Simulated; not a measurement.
`C[C@H]1[SiH2][C@@H]1Cl` → `[SiH3][C@H]1C[C@@H]1Cl`  (isomerisation)

Gas-phase electronic energies from the program, PBE0-D4/def2-TZVP geometries. CCSD(T)/CBS adds triple-zeta CCSD(T) − MP2 to the extrapolated MP2 energy (def2 sets, frozen cores). Functionals use def2-TZVPP. B3LYP here is the variant with VWN-RPA as its local correlation; programs differ in this.

```csv
level,ΔE (eV)
B3LYP-D4,-0.21
MP2/def2-TZVPP,-0.26
```

(1) What does CCSD(T)/CBS give? (Estimate.)

Largest T1 diagnostic among the species: 0.011.

Results:

(1) Computed: -0.21 eV. The listed levels differ from it by 0.00, -0.05 eV.

From PBE to PBE0 (25 % exact exchange), in def2-TZVPP and without D4, ΔE moves by −0.06 eV. In def2-TZVPP, CCSD(T) changes the Hartree–Fock value by +0.19 eV (the triples alone add +0.03 eV) and MP2 changes it by +0.18 eV.

CCSD(T)/CBS has its own doubt, a few kJ/mol and more with outer-core shells, so smaller differences from it don't rank the levels.

Wall times of runs on species here (12 atoms): PBE0-D4/def2-TZVPP single point (2 runs), 2.6 to 4.1 s each; PBE0-D4/def2-TZVP vibrational analysis, 11 min. They ran on 4 threads of Intel Xeon Platinum 8488C (where recorded). Some hosts were shared, and the program was a development build.
